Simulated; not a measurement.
Neutral oganesson, 118 electrons, occupied as [Rn] 5f14 6d10 7s1.5 7p6 7d0.5 (fractional occupations, a model configuration). All-electron calculation, Dirac Kohn-Sham, LDA (Slater exchange, Perdew-Wang correlation), spin-unpolarised, spherical densities, finite nucleus; open shells fill j = l - 1/2 first; Fermi nuclear charge, rms radius 6.14 fm (estimated from 0.836 A^(1/3) + 0.57 fm). Program: a radial shooting solver on a logarithmic mesh with Libxc functionals.

Radial electron density D(r) = 4 pi r^2 rho(r):

```
   r/bohr * D(r) (the largest magnitude, 249, reaches the edge; | marks zero)
  0.00218 |                                        *
  0.00315 |                                               *
 0.004516 |                                                  *
 0.006524 |                                                *
 0.009352 |                                          *
  0.01351 |                                        *
  0.01937 |                                               *
  0.02776 |                                                    *
  0.04011 |                                              *
  0.05749 |                                              *
  0.08306 |                                                      *
    0.119 |                                          *
    0.172 |                                         *
   0.2465 |                                  *
   0.3534 |                  *
   0.5106 |                 *
   0.7318 |         *
    1.057 |    *
    1.516 |  *
     2.19 |*
    3.139 *
    4.499 *
      6.5 *
    9.316 *
    13.46 *
    19.29 *
    27.88 *
```

D(r) has 5 maxima, at r = 0.00470, 0.0278, 0.0817, 0.194, 0.442 bohr, and minima at 0.0124, 0.0490, 0.141, 0.377 bohr, inside which lie 2.36, 10.38, 30.20, 63.89 electrons.

Run time: the calculation behind this took 0.31 s (wall time) on one thread (processor not recorded).
